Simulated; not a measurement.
Someone proposes this structure and relaxes it. Cl4HSi2 (intended: SMILES Cl[SiH][Si](Cl)(Cl)Cl), bond Si3-Cl5 stretched by 1.4 A.

```xyz
7

Cl     2.6699    -1.0952     0.0526
Si     1.3556     0.2821    -0.6140
Si    -0.7603     0.0705     0.2635
Cl    -1.0095    -0.3990     2.2315
Cl    -2.5276    -2.3033    -1.4796
Cl    -1.7051     1.8491    -0.0293
H      1.9770     1.5955    -0.4248
```
Charge 0, spin multiplicity 2.

**Question.** Describe the outcome of relaxing it with PBE0/def2-TZVP, unrestricted.

**Answer.** After 16 energy evaluations the energy has fallen by 3.58 eV and the intended bonds are there. Against the start: Newly counted as bonds: Si3–Cl5 (3.43 → 2.04 Å). The end point (C1): minimum.

Final geometry:
```xyz
7

Cl     2.4491    -1.3379    -0.2454
Si     1.2704     0.2832    -0.6810
Si    -0.9010    -0.0515     0.0996
Cl    -1.0051    -0.3794     2.1119
Cl    -1.7402    -1.6462    -0.8512
Cl    -1.9680     1.6328    -0.3439
H      1.8948     1.4988    -0.0902
```

At the end point <S²> = 0.75. Bonds are judged by distance (1.2 times the sum of covalent radii, 1.32 for bridging hydrogen, 1.5 where pieces are held stiffly; atoms across a flat four-ring of two O, N, S or halogen bridges, and doubly bridged s-block atoms, are not joined).
